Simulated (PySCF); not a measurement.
One of the candidates below gave these computed data.

All candidates are C10H8O2.

| technique | computed result |
| --- | --- |
| 13C NMR | chemical shifts (computed TMS as zero) by class: 172.8 (1 C), 144.1 (1 C), 141.5 (1 C), 137.5 (1 C), 134.8 (1 C), 133.7 (1 C), 126.7 (1 C), 88.6 (1 C), 88.0 (1 C), 54.2 (1 C) ppm [GIAO PBE0/pcSseg-1] |
| Dipole | 1.34 D [PBE0/pcSseg-1] |
| NMR, other nuclei | isotropic shieldings of nuclei other than C and H, by class: -83 (1 O), 156 (1 O) ppm [GIAO PBE0/pcSseg-1] |
| Rotational structure | rotational constants A, B, C: 1.731, 0.590, 0.441 GHz [GFN2-xTB] |
| 1H NMR | chemical shifts (computed TMS as zero) by class: 8.62 (1 H), 8.57 (1 H), 8.02 (1 H), 7.76 (1 H), 4.14 (3 H), 2.84 (1 H) ppm [GIAO PBE0/pcSseg-1] |

Electronic properties: PySCF, gas phase, density fitting. Levels stand in brackets. Isolated species at its GFN2-xTB geometry (one conformer only). Each NMR value is the plain mean over a class of atoms that symmetry, rotation or inversion makes alike.

Task: Which candidate is it?
A. `C#Cc1cccc(C(=O)OC)c1`
B. `COC(=O)C#Cc1ccccc1`
C. `C=Cc1cccc2c1COC2=O`
D. `C#Cc1cccc2c1OCCO2`

Result: A. It is `C#Cc1cccc(C(=O)OC)c1`. Numbering: `[CH:1]#[C:2][c:3]1[cH:4][cH:5][cH:6][c:7]([C:8](=[O:9])[O:10][CH3:11])[cH:12]1`. Its formula, C10H8O2, gives 7 degrees of unsaturation: 1 ring and 6 π bonds in the structure found (Kekulé form). 10 carbons fall into 10 classes; from least to most shielded: ester carbonyl carbon [C8] (172.8 ppm), aromatic CH carbon [C4] (144.1 ppm), aromatic CH carbon [C12] (141.5 ppm), aromatic CH carbon [C6] (137.5 ppm), substituted aromatic carbon [C7] (134.8 ppm), aromatic CH carbon [C5] (133.7 ppm), substituted aromatic carbon [C3] (126.7 ppm), alkyne carbon [C2] (88.6 ppm), terminal alkyne carbon [C1] (88.0 ppm), methoxy carbon [C11] (54.2 ppm). Hydrogen classes from least to most shielded: 1 H on an aromatic CH carbon, C12 (8.62 ppm), 1 H on an aromatic CH carbon, C6 (8.57 ppm), 1 H on an aromatic CH carbon, C4 (8.02 ppm), 1 H on an aromatic CH carbon, C5 (7.76 ppm), 3 H on a methoxy carbon, C11 (4.14 ppm), 1 H on a terminal alkyne carbon, C1 (2.84 ppm). The other shieldings belong to: -83 ppm, ester carbonyl oxygen [O9]; 156 ppm, ester single-bonded oxygen [O10]. The optimised geometry has point group Cs and is an asymmetric top.

The others, at the same levels:
- `C=Cc1cccc2c1COC2=O` fails: its computed 13C shifts are 174.6 (1 C), 151.4 (1 C), 138.5 (1 C), 136.8 (1 C), 134.3 (1 C), 133.8 (1 C), 132.7 (1 C), 132.5 (1 C), 123.2 (1 C), 70.4 (1 C) ppm, 1H shifts are 8.21 (1 H), 8.18 (1 H), 7.84 (1 H), 6.85 (1 H), 6.39 (1 H), 5.83 (1 H), 5.43 (2 H) ppm and rotational constant A is 1.861 GHz (against 1.731 GHz).
- `COC(=O)C#Cc1ccccc1` fails: it has 8 carbon classes against 10; its computed 13C shifts are 161.4 (1 C), 142.0 (2 C), 136.7 (1 C), 134.2 (2 C), 124.8 (1 C), 93.1 (1 C), 91.2 (1 C), 53.7 (1 C) ppm, 1H shifts are 8.04 (2 H), 7.75 (1 H), 7.72 (2 H), 3.96 (3 H) ppm and rotational constant A is 3.454 GHz (against 1.731 GHz).
- `C#Cc1cccc2c1OCCO2` fails: its computed 13C shifts are 153.1 (1 C), 150.2 (1 C), 133.3 (1 C), 125.9 (1 C), 124.2 (1 C), 116.6 (1 C), 92.2 (1 C), 84.3 (1 C), 67.2 (1 C), 67.1 (1 C) ppm, 1H shifts are 7.42 (1 H), 7.21 (1 H), 7.11 (1 H), 4.27 (2 H), 4.20 (2 H), 2.94 (1 H) ppm and rotational constant A is 1.459 GHz (against 1.731 GHz).

Each candidate is one conformer, not necessarily the lowest. Dipoles, sizes and rotational constants follow the conformer. The torsions of the flexible species, by atom-mapped SMILES:
- `[CH:1]#[C:2][c:3]1[cH:4][cH:5][cH:6][c:7]([C:8](=[O:9])[O:10][CH3:11])[cH:12]1`: C6–C7–C8–O9 0°, C7–C8–O10–C11 180°
- `[CH2:1]=[CH:2][c:3]1[cH:4][cH:5][cH:6][c:7]2[c:8]1[CH2:9][O:10][C:11]2=[O:12]`: C1–C2–C3–C4 17°
- `[CH3:1][O:2][C:3](=[O:4])[C:5]#[C:6][c:7]1[cH:8][cH:9][cH:10][cH:11][cH:12]1`: C1–O2–C3–O4 0°

Cost: 4 timed runs behind this (PBE0/pcSseg-1 NMR shielding; inputs of 20 atoms) took 46 s to 2.1 min of wall time each, on one thread of Arm Neoverse V1 (where recorded). Some hosts were shared, so the times are rough.
